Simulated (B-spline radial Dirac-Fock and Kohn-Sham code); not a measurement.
ΔSCF core binding energies without Breit or QED terms, calculated with a radial finite-basis atomic code.

A sound run for radon as Rn⁵⁺, [Xe] 4f14 5d10 6s2 6p1: The ground state converged in 10 iterations, with total energy -23596.40838 Ha, virial ratio 1.84454 and highest orbital energy -58.79 eV. ΔSCF binding energies: K (1s) 99041.0 eV, L3 (2p3/2) 14724.2 eV, M5 (3d5/2) 2957.3 eV.

A second run, with one unsound setting: The ground state converged in 12 iterations, with total energy -32595.57160 Ha, virial ratio 1.16840 and highest orbital energy -43.75 eV. ΔSCF binding energies: K (1s) 17503.4 eV, L3 (2p3/2) 16620.9 eV, M5 (3d5/2) 2520.1 eV.

```
iter   energy (Ha)        error
   1   -23637.49899284  3.57e+01
   2   -31805.04211309  2.04e+01
   3   -32574.74325813  1.12e+01
   4   -32591.48723570  4.99e+00
   5   -32595.38649384  4.71e-01
   6   -32595.50945847  8.83e-02
   7   -32595.53064719  6.94e-02
   8   -32595.57111295  8.03e-03
   9   -32595.57158979  8.18e-04
  12   -32595.57159568  4.97e-07
```

Task: Which fault fits the second run best?
A. too few iterations
B. box too small
C. spline order too low
D. speed of light below Z

Result: D. The input had c_factor = 0.2261: c_factor makes c so small that Zα exceeds 1, so any numbers that come out have no meaning.
